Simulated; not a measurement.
Ideal-gas functions of C₂H₅BO, SMILES `BOC=C` at 400 K and 1 bar, from a frequency run at PBE0-D4/def2-TZVP.

Molar mass 55.87 g/mol, point group Cs (symmetry number 1), electronic degeneracy 1, moments of inertia 10.773, 103.653, 114.425 u Å². Harmonic wavenumbers (cm⁻¹, unscaled): 122, 302, 416, 521, 750, 893, 905, 993, 1009, 1039, 1161, 1236, 1331, 1390, 1420, 1731, 2563, 2677, 3166, 3188, 3283.

Use S(trans) = R[1.5 ln M + 2.5 ln T − 1.1517]; rotational temperatures θ = 24.2544 K / I; S(rot) = R[ln(√π/σ · √(T³/θAθBθC)) + 1.5]; for each mode x = 1.438777 ν̃/T, S = R[x/(eˣ − 1) − ln(1 − e⁻ˣ)] and H = RT x/(eˣ − 1); 1 cm⁻¹ = 0.0119627 kJ/mol; R = 8.31446 J/(mol·K).

**Question.** By hand: the entropy, in J/(mol·K).

**Answer.** Translation 165.1. Rotation: θ = 2.2514, 0.234, 0.212 K, giving 101.1. Vibration, mode by mode: 15.23, 8.02, 5.70, 4.21, 2.20, 1.46, 1.41, 1.10, 1.05, 0.96, 0.67, 0.54, 0.40, 0.34, 0.31, 0.12, 0.01, 0.01, 0.00, 0.00, 0.00, in all 43.7. Electronic 0.0. Sum 309.9 J/(mol·K).

**Question.** By hand: H − E and G − E in kJ/mol, counted from the electronic energy.

**Answer.** Zero-point energy ½ × 30096 × 0.0119627 = 180.0; thermal vibration 10.4; translation, rotation and pV give 4 RT = 13.3. H − E = 203.7 kJ/mol, and G − E = 203.7 − 400 × 309.9/1000 = 79.7 kJ/mol.

Vibration gives 14 % of the entropy, 15.2 J/(mol·K) of it from the mode under 150 cm⁻¹: soft modes count most, and the harmonic formula is weakest for them. The sum counts one conformer and one mirror image; others add a mixing term.

Wall-clock times of runs on this molecule (9 atoms): PBE0-D4/def2-TZVP relaxation, 6 s; PBE0-D4/def2-TZVP vibrational analysis, 33 s. They ran on 4 threads (processor not recorded). The program was a development build.
